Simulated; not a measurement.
The numbers below are computed, except where a source is named.
Rn III, 84 electrons, occupied as [Hg] 6p4 (the NIST ground configuration).

Level of theory: Dirac Kohn-Sham, LDA (Slater exchange, Perdew-Wang correlation), spin-unpolarised, spherical densities, finite nucleus; open shells are shared between the two j in proportion to 2j + 1; Fermi nuclear charge, rms radius 5.6915 fm (a radial shooting solver on a logarithmic mesh with Libxc functionals).

Energy parts (eV):
total: -642147.53
kinetic: 760436.22
electron-nucleus: -1634441.36
Hartree: 243047.15
exchange-correlation: -11189.53

Orbitals (lengths in bohr, moments of r in powers of bohr; <r^-3> diverges for s and p1/2; r(90%) holds 90 % of the orbital's charge):
| orbital | occ. | eigenvalue (eV) | <r^2> | <r^-3> | r(90%) | <1/r> | small-component weight |
|---|---|---|---|---|---|---|---|
| 1s1/2 | 2 | -98300.69 | 0.0003158 | - | 0.0277 | 109.1 | 1.09e-01 |
| 2s1/2 | 2 | -17902.51 | 0.004703 | - | 0.0985 | 27.22 | 2.53e-02 |
| 2p1/2 | 2 | -17240.51 | 0.003280 | - | 0.0858 | 27.19 | 2.55e-02 |
| 2p3/2 | 4 | -14492.94 | 0.004454 | 27690 | 0.0982 | 21.08 | 2.21e-02 |
| 3s1/2 | 2 | -4404.692 | 0.03043 | - | 0.240 | 9.959 | 8.59e-03 |
| 3p1/2 | 2 | -4101.213 | 0.02749 | - | 0.231 | 9.878 | 8.55e-03 |
| 3p3/2 | 4 | -3479.923 | 0.03374 | 6667 | 0.255 | 8.269 | 7.56e-03 |
| 3d3/2 | 4 | -2981.488 | 0.02554 | 1178 | 0.229 | 8.174 | 7.45e-03 |
| 3d5/2 | 6 | -2851.286 | 0.02722 | 940.2 | 0.236 | 7.828 | 7.20e-03 |
| 4s1/2 | 2 | -1064.193 | 0.1439 | - | 0.512 | 4.252 | 3.03e-03 |
| 4p1/2 | 2 | -930.0160 | 0.1447 | - | 0.517 | 4.146 | 2.93e-03 |
| 4p3/2 | 4 | -773.5843 | 0.1745 | 1689 | 0.567 | 3.588 | 2.55e-03 |
| 4d3/2 | 4 | -554.9520 | 0.1779 | 274.8 | 0.584 | 3.400 | 2.34e-03 |
| 4d5/2 | 6 | -525.7966 | 0.1878 | 213.8 | 0.599 | 3.278 | 2.25e-03 |
| 4f5/2 | 6 | -240.0730 | 0.1937 | 49.69 | 0.635 | 2.975 | 1.90e-03 |
| 4f7/2 | 8 | -233.0260 | 0.1992 | 46.86 | 0.644 | 2.929 | 1.86e-03 |
| 5s1/2 | 2 | -220.7364 | 0.6622 | - | 1.09 | 1.825 | 8.89e-04 |
| 5p1/2 | 2 | -171.8698 | 0.7390 | - | 1.16 | 1.710 | 8.00e-04 |
| 5p3/2 | 4 | -138.8837 | 0.9014 | 352.7 | 1.28 | 1.504 | 6.73e-04 |
| 5d3/2 | 4 | -68.6217 | 1.272 | 43.05 | 1.56 | 1.253 | 4.86e-04 |
| 5d5/2 | 6 | -64.1502 | 1.357 | 32.86 | 1.61 | 1.207 | 4.58e-04 |
| 6s1/2 | 2 | -40.6699 | 3.652 | - | 2.58 | 0.7231 | 1.82e-04 |
| 6p1/2 | 1.33333 | -28.4614 | 4.825 | - | 3.00 | 0.6235 | 1.37e-04 |
| 6p3/2 | 2.66667 | -24.0050 | 6.018 | 46.66 | 3.35 | 0.5498 | 1.10e-04 |

The highest occupied level is 6p3/2 at -24.005 eV. Summed over all electrons, <r^2> = 55.84 bohr^2, which gives a Langevin (diamagnetic) susceptibility term of -44.2 x 10^-6 cm^3/mol. The density falls to 0.001 e/bohr^3 at r = 4.01 bohr. For comparison, the ionisation energy in NIST's Atomic Spectra Database is 29 eV (semi-empirical). In exact Kohn-Sham theory the highest level is minus the ionisation energy, but local and semilocal functionals leave it too shallow, through self-interaction and a potential that decays too fast; potentials with the right tail come closer.

Beside tabulated values, note that spin-unpolarised runs miss the spin-polarisation part of the exchange energy of open shells.

The calculation behind this took 0.22 s on one thread (processor not recorded).
